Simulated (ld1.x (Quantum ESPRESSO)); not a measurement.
# Building the TM semilocal potential for Pt (Z = 78) (PBE, scalar-relativistic).

Input for ld1.x (Quantum ESPRESSO) 7.5:

```
&input
   title='Pt', zed=78., rel=1, dft='PBE', iswitch=3,
   config='[Xe] 4f14 5d9 6s1 6p0',
   nld=3, rlderiv=2.55, eminld=-6.0, emaxld=5.0, deld=0.02
 /
 &inputp
   pseudotype=1, tm=.true., lloc=1,
   nlcc=.true., new_core_ps=.true.,
   file_pseudopw='Pt.pp', file_wfcaegen='ae.wfc', file_wfcncgen='nc.wfc'
 /
3
6S  1  0   1.00   0.00  2.35  2.35  0.0
5D  3  2   9.00   0.00  0.45  0.45  0.0
5P  2  1   6.00   0.00  1.30  1.30  0.0
 &test
   configts(1)='5p6 5d9 6s1 6p0'
 /
```

Command:

```bash
ld1.x < Pt.in > Pt.out
```

The program printed (shortened: banner, matrices, multipoles, cross overlaps and the repeated all-electron block are left out):

```
[... start of the log left out ...]

     Message from routine run_pseudo:
     Warning: convergence not achieved
     Computing logarithmic derivative in   2.55247
     Computing the partial wave expansion
     R is outside the sphere for l=    0 j= 0.00
       no projector for channel:   1
     R is outside the sphere for l=    2 j= 0.00

     ---------------------- Testing the pseudopotential ----------------------

     Pt
     scalar relativistic calculation

     atomic number is 78.00   valence charge is 16.00
     dft =PBE   lsd =0 sic =0 latt =0  beta=0.20 tr2=1.0E-14
     mesh =1277 r(mesh) =  98.81913 xmin = -7.00 dx = 0.01250

     n l     nl             e AE (Ry)        e PS (Ry)    De AE-PS (Ry)
     2 1     5P   1( 6.00)       -4.11726       -0.00000       -4.11726  !
     3 2     5D   1( 9.00)       -0.45135       -0.58676        0.13541  !
     1 0     6S   1( 1.00)       -0.41593       -0.00000       -0.41593  !
     3 1     6P   1( 0.00)       -0.06177       -0.08030        0.01853  !

     eps = 1.1E-02  iter =201

     Etot =  -36827.040744 Ry,  -18413.520372 Ha, -501057.414987 eV
     Etotps =  -120.601477 Ry,     -60.300739 Ha,   -1640.866690 eV

     Ekin =      16.173215 Ry,       8.086608 Ha,     220.047804 eV
     Encl =     -41.170740 Ry,     -20.585370 Ha,    -560.156448 eV
     Ehrt =      12.802234 Ry,       6.401117 Ha,     174.183262 eV
     Ecxc =    -108.406187 Ry,     -54.203093 Ha,   -1474.941308 eV
     (Ecc =    -103.215160 Ry,     -51.607580 Ha,   -1404.313788 eV)

     ---------------------- End of pseudopotential test ----------------------
```

The run took about 2 s on one core of a shared server CPU.
